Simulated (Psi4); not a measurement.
FNa (SMILES [F][Na]), singlet, at a GFN2-xTB geometry (its Na–F bond is clearly shorter than the real molecule's, which affects the dipole moment and energy).

Psi4 was given this input:
```
memory 2 GB

molecule {
0 1
  Na   -0.00000000   -0.00000000   -0.78691227
  F     0.00000000    0.00000000    0.96178167
}

set basis 6-311g**

energy('revpbe')
print_variables()
```

### Question
Predict the number of basis functions from REVPBE/6-311G**.

### Answer
44

### Question
Estimate the dipole moment that REVPBE/6-311G** returns for this input.

### Answer
6.40 D

### Question
What total energy does REVPBE/6-311G** give?

### Answer
-262.1054 Eh
